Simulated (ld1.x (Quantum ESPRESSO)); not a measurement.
Building the PAW potential for vanadium (PBE, scalar-relativistic).

ld1.x (Quantum ESPRESSO) 7.5 was run on this input:

```
&input
   title='V', zed=23., rel=1, dft='PBE', iswitch=3,
   config='[Ar] 3d3 4s2 4p0',
   nld=3, rlderiv=3.50, eminld=-2.0, emaxld=5.0, deld=0.02
 /
 &inputp
   pseudotype=3, lpaw=.true., tm=.true., lloc=-2, rcloc=2.10,
   nlcc=.true.,
   which_augfun='PSQ', rmatch_augfun_nc=.true.,
   file_pseudopw='V.UPF', file_wfcaegen='ae.wfc', file_wfcncgen='nc.wfc', file_beta='beta', file_chi='chi', file_wfcusgen='us.wfc'
 /
6
4S  1  0   2.00   0.00  2.00  2.15  0.0
4S  1  0   0.00   1.95  2.00  2.15  0.0
4P  2  1   0.00   0.00  2.35  3.20  0.0
4P  2  1   0.00   3.45  2.35  3.20  0.0
3D  3  2   3.00   0.00  1.40  1.80  0.0
3D  3  2   0.00   0.75  1.40  1.80  0.0
 &test
   configts(1)='3d3 4s2 4p0'
 /
```

Command:

```bash
ld1.x < V.in > V.out
```

The program printed (shortened: banner, matrices, multipoles, cross overlaps and the repeated all-electron block are left out):

```
[... start of the log left out ...]

       Warning: n=3, l=2 expected 0 nodes, found 1
       Setting wfc to zero for this iteration
       (This warning will only be printed once per wavefunction)

       Zero norm: self consistency problem; state:  2 (l=  0, j=0.0)
       Zero norm: self consistency problem; state:  2 (l=  0, j=0.0)
       Zero norm: self consistency problem; state:  1 (l=  2, j=0.0)
       Zero norm: self consistency problem; state:  2 (l=  0, j=0.0)
       Zero norm: self consistency problem; state:  1 (l=  2, j=0.0)
       Zero norm: self consistency problem; state:  2 (l=  0, j=0.0)
       Zero norm: self consistency problem; state:  1 (l=  2, j=0.0)
       Zero norm: self consistency problem; state:  2 (l=  0, j=0.0)
       Zero norm: self consistency problem; state:  1 (l=  2, j=0.0)
       Zero norm: self consistency problem; state:  2 (l=  0, j=0.0)
       Zero norm: self consistency problem; state:  1 (l=  2, j=0.0)
       Zero norm: self consistency problem; state:  2 (l=  0, j=0.0)
       Zero norm: self consistency problem; state:  1 (l=  2, j=0.0)
       Zero norm: self consistency problem; state:  2 (l=  0, j=0.0)
       Zero norm: self consistency problem; state:  1 (l=  2, j=0.0)
       Zero norm: self consistency problem; state:  2 (l=  0, j=0.0)
       Zero norm: self consistency problem; state:  1 (l=  2, j=0.0)
       Zero norm: self consistency problem; state:  2 (l=  0, j=0.0)
       Zero norm: self consistency problem; state:  1 (l=  2, j=0.0)
       Zero norm: self consistency problem; state:  2 (l=  0, j=0.0)
       Zero norm: self consistency problem; state:  1 (l=  2, j=0.0)
       Zero norm: self consistency problem; state:  2 (l=  0, j=0.0)
       Zero norm: self consistency problem; state:  1 (l=  2, j=0.0)
       Zero norm: self consistency problem; state:  2 (l=  0, j=0.0)

 %%%%%%%%%%%%%%%%%%%%%%%%%%%%%%%%%%%%%%%%%%%%%%%%%%%%%%%%%%%%%%%%%%%%%%%%%%%%%%
     Error in routine run_pseudo (1):
     Errors in PS-KS equation
 %%%%%%%%%%%%%%%%%%%%%%%%%%%%%%%%%%%%%%%%%%%%%%%%%%%%%%%%%%%%%%%%%%%%%%%%%%%%%%

     stopping ...
```

The run stopped because the pseudo-atom solver did not find the valence states with the expected number of nodes, which is the usual sign of a ghost state.

The run took about 0.64 s on one core of a shared server CPU.
